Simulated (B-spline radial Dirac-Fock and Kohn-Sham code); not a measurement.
## Scattering functions of Po⁶²⁺

System: Po⁶²⁺, configuration [Ar] 3d4.

The run's input, task.json:

```json
{"items": [{
  "Z": 84,
  "q": 62,
  "cfg": [[1, 0, 2], [2, 0, 2], [2, 1, 6], [3, 0, 2], [3, 1, 6], [3, 2, 4]],
  "A": 209,
  "rrms": 5.5628,
  "do": ["scatter"],
  "s": [0.0, 0.05, 0.1, 0.15, 0.2, 0.25, 0.3, 0.35, 0.4, 0.45, 0.5, 0.6, 0.7, 0.8, 0.9, 1.0, 1.1, 1.2, 1.4, 1.6, 1.8, 2.0, 2.5, 3.0, 3.5, 4.0, 5.0, 6.0],
  "pz": [0, 0.1, 0.2, 0.3, 0.4, 0.5, 0.6, 0.8, 1.0, 1.2, 1.4, 1.6, 1.8, 2.0, 2.5, 3.0, 4.0, 5.0, 7.0, 10.0, 15.0, 20.0, 30.0, 40.0, 60.0, 100.0],
  "hv_scatter": [1000, 5000, 17479.3, 20000, 50000, 100000, 500000, 1000000]
}]}
```

Launch: `python xray_run.py task.json out`

Method: Dirac-Fock densities. Computed with an atomic code on a B-spline grid. f₀ is the Fourier transform of the spherical electron density, S the Waller-Hartree incoherent function, and s = sin θ/λ. The electron scattering factor follows from the Mott-Bethe formula f_e = 0.023934 Å⁻¹·(Z − f₀)/s².

| s (Å⁻¹) | f₀ | S | f_e (Å) |
| --- | --- | --- | --- |
| 0 | 22.000 | 0.000 | – |
| 0.05 | 21.993 | 0.007 | 593.628 |
| 0.1 | 21.973 | 0.026 | 148.456 |
| 0.15 | 21.939 | 0.059 | 66.017 |
| 0.2 | 21.891 | 0.104 | 37.163 |
| 0.25 | 21.830 | 0.162 | 23.807 |
| 0.3 | 21.756 | 0.233 | 16.553 |
| 0.35 | 21.669 | 0.316 | 12.178 |
| 0.4 | 21.570 | 0.411 | 9.339 |
| 0.45 | 21.457 | 0.517 | 7.392 |
| 0.5 | 21.333 | 0.634 | 5.999 |
| 0.6 | 21.049 | 0.901 | 4.185 |
| 0.7 | 20.720 | 1.208 | 3.091 |
| 0.8 | 20.350 | 1.550 | 2.380 |
| 0.9 | 19.942 | 1.922 | 1.893 |
| 1 | 19.501 | 2.322 | 1.544 |
| 1.1 | 19.030 | 2.743 | 1.285 |
| 1.2 | 18.534 | 3.182 | 1.088 |
| 1.4 | 17.484 | 4.096 | 0.812 |
| 1.6 | 16.384 | 5.031 | 0.632 |
| 1.8 | 15.268 | 5.962 | 0.508 |
| 2 | 14.166 | 6.867 | 0.418 |
| 2.5 | 11.618 | 8.941 | 0.277 |
| 3 | 9.540 | 10.684 | 0.198 |
| 3.5 | 7.991 | 12.110 | 0.149 |
| 4 | 6.900 | 13.276 | 0.115 |
| 5 | 5.595 | 15.061 | 0.075 |
| 6 | 4.781 | 16.398 | 0.053 |

f₀ starts at the number of electrons, 22, and has fallen to half at s ≈ 2.65 Å⁻¹. The sum of ⟨r²⟩ over the electrons is 0.3702 bohr². For an ion f_e diverges as s goes to zero, because of the net charge.
